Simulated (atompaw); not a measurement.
u(r) = r·R(r): atom against pseudo-atom (Lr)

Columns: radius, all-electron u(r) and pseudo u(r) of the 7p shell (level -2.64 eV) of lawrencium in the configuration [Xe] 4f14 5d10 5f14 6s2 6p6 6d0 7s1 7p2; LDA (PW92), scalar-relativistic, PAW (atompaw) scheme, atompaw 4.2.0.5.

| r (bohr) | all-electron | pseudo |
| --- | --- | --- |
| 0.102 | 0.0636 | -0.0034 |
| 0.204 | -0.0849 | -0.0133 |
| 0.306 | -0.0267 | -0.0289 |
| 0.408 | 0.0961 | -0.0491 |
| 0.510 | 0.1309 | -0.0722 |
| 0.612 | 0.0812 | -0.0964 |
| 0.713 | -0.0048 | -0.1195 |
| 0.815 | -0.0917 | -0.1401 |
| 0.917 | -0.1598 | -0.1562 |
| 1.019 | -0.2029 | -0.1663 |
| 1.121 | -0.2218 | -0.1692 |
| 1.223 | -0.2201 | -0.1642 |
| 1.325 | -0.2022 | -0.1512 |
| 1.427 | -0.1723 | -0.1304 |
| 1.529 | -0.1340 | -0.1025 |
| 1.631 | -0.0903 | -0.0685 |
| 1.733 | -0.0435 | -0.0297 |
| 1.835 | 0.0046 | 0.0125 |
| 1.937 | 0.0526 | 0.0566 |
| 2.038 | 0.0990 | 0.1008 |
| 2.140 | 0.1441 | 0.1447 |
| 2.242 | 0.1869 | 0.1871 |
| 2.344 | 0.2271 | 0.2271 |
| 2.446 | 0.2643 | 0.2643 |
| 2.548 | 0.2987 | 0.2987 |
| 2.650 | 0.3300 | 0.3300 |

Problem. How many radial nodes do the two functions have?

Solution. The all-electron 7p function has n − l − 1 = 5 (the table is too coarse to show those close to the nucleus); the pseudo-wave has 1, since 1 lower shell of the same l stays in the valence.

Problem. Is the pseudo-wave norm-conserving?

Solution. No, it belongs to a PAW set: the norm inside the radius is not constrained, and the difference is carried by the augmentation charge.

Cost: the atompaw run behind this needed 31 s of wall time on one thread (processor not recorded).
